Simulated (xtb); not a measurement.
xtb input (GFN2-xTB):

```bash
xtb mol.xyz --gfn 2 --sp --chrg -1 --uhf 1
```
mol.xyz:
```
2

B     -0.00000000    -0.00000000    -1.95743526
I      0.00000000     0.00000000     0.18466370
```

End of the output:

```
         :::::::::::::::::::::::::::::::::::::::::::::::::::::
         ::                     SUMMARY                     ::
         :::::::::::::::::::::::::::::::::::::::::::::::::::::
         :: total energy              -5.028024298264 Eh    ::
         :: gradient norm              0.053779513978 Eh/a0 ::
         :: HOMO-LUMO gap              0.000000000000 eV    ::
         ::.................................................::
         :: SCC energy                -5.035408398383 Eh    ::
         :: -> isotropic ES            0.182466905373 Eh    ::
         :: -> anisotropic ES         -0.004385262104 Eh    ::
         :: -> anisotropic XC         -0.007926816021 Eh    ::
         :: -> dispersion             -0.001012880846 Eh    ::
         :: repulsion energy           0.007384100119 Eh    ::
         :: add. restraining           0.000000000000 Eh    ::
         :: total charge              -1.000000000000 e     ::
         :::::::::::::::::::::::::::::::::::::::::::::::::::::

           -------------------------------------------------
          |                Property Printout                |
           -------------------------------------------------

    * Orbital Energies and Occupations

         #    Occupation            Energy/Eh            Energy/eV
      -------------------------------------------------------------
         1        2.0000           -0.4247781             -11.5588
         2        2.0000           -0.1525534              -4.1512
         3        2.0000           -0.1357479              -3.6939
         4        2.0000           -0.1357479              -3.6939
         5        2.0000            0.0208697               0.5679
         6        0.5000            0.1087024               2.9579 (HOMO)
         7        0.5000            0.1087024               2.9579 (LUMO)
         8                          0.2574970               7.0068
         9                          0.3627316               9.8704
        10                          0.3627316               9.8704
        11                          0.4235328              11.5249
        12                          0.4235328              11.5249
        13                          0.9612910              26.1581
      -------------------------------------------------------------
                  HL-Gap            0.0000000 Eh            0.0000 eV
             Fermi-level            0.0867442 Eh            2.3604 eV
Note: The following floating-point exceptions are signalling: IEEE_DENORMAL
normal termination of xtb

     #   Z          covCN         q      C6AA      α(0)
     1   5 B        0.886    -0.243    82.542    19.113
     2  53 I        0.886    -0.757   432.626    35.906

 Mol. C6AA /au·bohr⁶  :        886.601937
 Mol. C8AA /au·bohr⁸  :      65496.086275
 Mol. α(0) /au        :         55.019014

Wiberg/Mayer (AO) data.
largest (>0.10) Wiberg bond orders for each atom

 ---------------------------------------------------------------------------
     #   Z sym  total        # sym  WBO       # sym  WBO       # sym  WBO
 ---------------------------------------------------------------------------
     1   5 B    0.733 --     2 I    0.733
     2  53 I    0.733 --     1 B    0.733
 ---------------------------------------------------------------------------

Topologies differ in total number of bonds
Writing topology from bond orders to xtbtopo.mol

molecular dipole:
                 x           y           z       tot (Debye)
 q only:        0.000       0.000       0.636
   full:        0.000       0.000       1.895       4.818
molecular quadrupole (traceless):
                xx          xy          yy          xz          yz          zz
 q only:        1.710       0.000       1.710       0.000       0.000      -3.420
  q+dip:        6.511       0.000       6.511      -0.000       0.000     -13.023
   full:        6.965       0.000       6.965      -0.000      -0.000     -13.931

           -------------------------------------------------
          | TOTAL ENERGY               -5.028024298264 Eh   |
          | GRADIENT NORM               0.053779513978 Eh/α |
          | HOMO-LUMO GAP               0.000000000000 eV   |
           -------------------------------------------------

------------------------------------------------------------------------
------------------------------------------------------------------------
 total:
 SCF:
```
